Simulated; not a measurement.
Values are calculated unless marked as measured or tabulated.
Mc, 115 electrons, occupied as [Rn] 5f14 6d10 7s2 7p2.5 7d0.5 (fractional occupations, a model configuration). Level of theory: scalar-relativistic Kohn-Sham, PBEsol, spin-unpolarised, spherical densities, finite nucleus; Fermi nuclear charge, rms radius 6.1 fm (estimated from 0.836 A^(1/3) + 0.57 fm) (a radial shooting solver on a logarithmic mesh with Libxc functionals). Some entries of the table are withheld. Estimate them.

orbital,occ.,eigenvalue (eV),<r^2> (bohr^2)
1s,2,-206790.9,0.0001276
2s,2,-42683.27,0.001847
2p,6,-31418.02,0.001989
3s,2,-11522.40,0.01210
3p,6,-8529.289,(1)
3d,10,-6813.932,0.01282
4s,2,-3342.475,0.05400
4p,6,(2),0.06979
4d,10,-1723.766,(3)
4f,14,-1132.625,0.06766
5s,2,-896.5232,0.2060
5p,6,-572.0014,0.2809
5d,10,-332.0672,0.3578
6s,2,-179.0189,0.8257
5f,14,-114.3659,0.4974
6p,6,-88.3794,(4)
6d,10,-24.1823,2.459
7s,2,-20.8490,(5)
7p,2.5,-6.1725,11.15
7d,0.5,-0.4299,204.1

Answer. 
(1) 3p <r^2> (bohr^2): 0.01491
(2) 4p eigenvalue (eV): -2375.337
(3) 4d <r^2> (bohr^2): 0.07541
(4) 6p <r^2> (bohr^2): 1.295
(5) 7s <r^2> (bohr^2): 4.677

The calculation behind this needed 0.14 s on one thread (processor not recorded).
